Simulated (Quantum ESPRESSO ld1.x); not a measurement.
Problem. Species: Ra84+. Configuration: [He] 2s1 5f1 (not the ground configuration). Method: scalar-relativistic Kohn-Sham, LDA (Slater exchange, Perdew-Wang correlation), spin-polarised, spherical densities, point nucleus; open shells are filled with parallel spins first; computed with ld1.x of Quantum ESPRESSO 7.5. Some entries of the table are withheld. Estimate them.

orbital,occ.,eigenvalue (hartree),<r> (bohr)
1s up,1,-4265.71,(1)
1s down,1,-4264.32,(2)
2s up,1,(3),(4)
2s down,0,(5),(6)
5f up,1,-145.289,0.3649
5f down,0,-143.947,0.3667

Solution. 
(1) 1s up <r> (bohr): 0.01450
(2) 1s down <r> (bohr): 0.01450
(3) 2s up eigenvalue (hartree): -1077.03
(4) 2s up <r> (bohr): 0.05881
(5) 2s down eigenvalue (hartree): -1071.77
(6) 2s down <r> (bohr): 0.05883

Run time: the calculation behind this needed 0.61 s of wall time on one thread (processor not recorded).
